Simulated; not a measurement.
Reactions of C₃H₈OSi (`CC1OC[SiH2]1`).

Isolated molecules relaxed with PBE0-D4/def2-TZVP; ΔE leaves out vibrations. CBS: MP2 limit from def2 TZ/QZ plus the TZ coupled-cluster correction, frozen cores. This one scheme is used for every species. Each species was taken in one conformer, which may not be the lowest.

```csv
reaction,CCSD(T)/CBS(def2) (kcal/mol)
`CC1OC[SiH2]1` → `C=C([SiH3])OC`,-1.6
`CC1OC[SiH2]1` → `C1C[SiH2]CO1`,-18.7
`CC1OC[SiH2]1` + `O[Si]Cl` → `CO[Si]Cl` + `C1OC[SiH2]1`,15.7
`CC1OC[SiH2]1` → `OC1([SiH3])CC1`,?
```

(1) Fill in the missing values. (An estimate is asked.)

Largest T1 diagnostic: 0.014, for `CO[Si]Cl`.

Results:

(1) The calculation gave: `CC1OC[SiH2]1` → `OC1([SiH3])CC1`: -0.3 kcal/mol.

Wall-clock times of runs on species here: PBE0-D4/def2-TZVP vibrational analysis (4 runs), 26 s to 3.1 min each. They ran on 2 to 4 threads of Arm Neoverse V1 (where recorded). Some shared hosts; development build.
